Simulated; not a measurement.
Results of a calculation; reference values are marked as such.
Og, 118 electrons, occupied as [Rn] 5f14 6d10 7s2 7p6 (a chosen configuration; the ground configuration is not known). Code: a radial shooting solver on a logarithmic mesh with Libxc functionals. Model: scalar-relativistic Kohn-Sham, HCTH/407, spin-polarised, spherical densities, point nucleus.

Normalised radial functions P(r) = r R(r), r in bohr:

```
   r/bohr * 7p (the largest magnitude, 0.703, reaches the edge; | marks zero)
 0.001096                             *
 0.001509                             *
 0.002062                             *
 0.002839                             |*
 0.003879                             |*
 0.005299                             |*
 0.007298                             | *
  0.00997                             | *
  0.01373                             |  *
  0.01876                             |   *
  0.02583                             |  *
  0.03529                             | *
  0.04821                            *|
  0.06639                         *   |
   0.0907                         *   |
   0.1249                             |*
   0.1706                             |     *
    0.235                             |  *
    0.321                       *     |
   0.4386                      *      |
    0.604                             |    *
   0.8251                             |            *
    1.136                             | *
    1.552            *                |
    2.138  *                          |
    2.921      *                      |
     3.99                *            |
    5.495                        *    |
    7.507                            *|
```

7p: eigenvalue -7.203 eV, 5 radial nodes at r = 0.0420, 0.119, 0.262, 0.539, 1.18 bohr, <r> = 2.69 bohr, 90 % of the charge inside 3.99 bohr.

The run behind this took 0.49 s (wall time) on one thread (processor not recorded).
